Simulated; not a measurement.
The numbers below are computed, except where a source is named.
Species: Am XCII. Configuration: [He] 2s2.

Level of theory: scalar-relativistic Kohn-Sham, BLYP, spin-polarised, spherical densities, finite nucleus; Fermi nuclear charge, rms radius 5.9048 fm (a radial shooting solver on a logarithmic mesh with Libxc functionals).

Energy parts (eV):
total: -353754.19
kinetic: 479238.39
electron-nucleus: -837930.89
Hartree: 7657.64
exchange-correlation: -2719.33

Orbitals (lengths in bohr, moments of r in powers of bohr; <r^-3> diverges for s and p1/2; r(max) is where P^2 peaks):
\begin{tabular}{lrrrrrr}
orbital & occ. & eigenvalue (eV) & <1/r> & <r^4> & r(max) & <r^-3> \\ \hline
1s & 2 & -138404.4 & 130.3 & 1.619e-07 & 0.007651 & - \\
2s & 2 & -35006.19 & 31.89 & 0.00001899 & 0.04497 & - \\
\end{tabular}

The highest occupied level is 2s at -35006 eV. Summed over all electrons, <r^2> = 0.007099 bohr^2, which gives a Langevin (diamagnetic) susceptibility term of -0.00562 x 10^-6 cm^3/mol. The density falls to 0.001 e/bohr^3 at r = 0.22 bohr. For comparison, the ionisation energy in NIST's Atomic Spectra Database is 35100 eV (theoretical). In exact Kohn-Sham theory the highest level is minus the ionisation energy; the functional's error, spin-orbit coupling or QED terms that a run lacks, the filling of open shells and the uncertainty of a tabulated value can all part the two.

Beside tabulated values, note that scalar-relativistic runs lack spin-orbit coupling.

Cost: the run behind this took 0.09 s on one thread (processor not recorded).
